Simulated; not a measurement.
Values are calculated unless marked as measured or tabulated.
Ts, configuration [Rn] 5f14 6d10 7s2 7p5 (a chosen configuration; the ground configuration is not known). Code: a radial shooting solver on a logarithmic mesh with Libxc functionals. Model: scalar-relativistic Kohn-Sham, TASK exchange with Perdew-Wang LDA correlation, spin-polarised, spherical densities, finite nucleus; open shells are filled with parallel spins first (spin-orbit coupling, left out, can overturn this in heavy ions); meta-GGA in the generalised Kohn-Sham scheme; Fermi nuclear charge, rms radius 6.13 fm (estimated from 0.836 A^(1/3) + 0.57 fm).

Local quantities along the radius. ELF = 1/(1 + alpha^2) is the electron localisation function; alpha = (tau - tau_W)/tau_unif compares the Pauli kinetic energy density with that of the uniform gas (summed over spins); 4 pi r^2 rho is in e/bohr. tau is taken from the large components.

r (bohr)	ELF	alpha	4 pi r^2 rho
0.0005044	1.000	0.009492	47.81
0.000689	1.000	0.01221	64.83
0.0009489	1.000	0.01640	86.51
0.001296	0.999	0.02288	111.4
0.001785	0.999	0.03416	139.3
0.002458	0.997	0.05508	165.9
0.003359	0.991	0.09646	185.3
0.004625	0.964	0.1923	191.9
0.006319	0.851	0.4184	182.3
0.008702	0.541	0.9206	163.3
0.01189	0.335	1.409	156.2
0.01637	0.455	1.095	182.6
0.02237	0.704	0.6480	230.8
0.0308	0.739	0.5944	247.8
0.04242	0.467	1.068	210.3
0.05795	0.383	1.269	202.9
0.0798	0.668	0.7047	247.7
0.109	0.563	0.8817	215.0
0.1501	0.369	1.307	173.7
0.2051	0.685	0.6789	196.7
0.2825	0.474	1.054	122.0
0.3859	0.406	1.209	83.21
0.5314	0.638	0.7539	79.44
0.7318	0.442	1.124	44.83
0.9998	0.534	0.9336	27.02
1.377	0.518	0.9644	14.63
1.881	0.455	1.095	6.984
2.59	0.574	0.8615	3.327
3.539	0.582	0.8482	1.279
4.873	0.257	1.701	0.2566
6.658	0.022	6.663	0.02306
9.169	0.000	53.48	0.0007216

On this mesh the ELF has minima near r = 0.012, 0.049, 0.15, 0.33, 0.73, 1.9 bohr, which separate the shells, and maxima near 0.026 (0.76), 0.093 (0.68), 0.21 (0.68), 0.53 (0.64), 1.2 (0.56), 3.0 (0.61).

Cost: the run behind this took 0.41 s of wall time on one thread of Intel Xeon Platinum 8488C. The host was shared, so the time is rough.
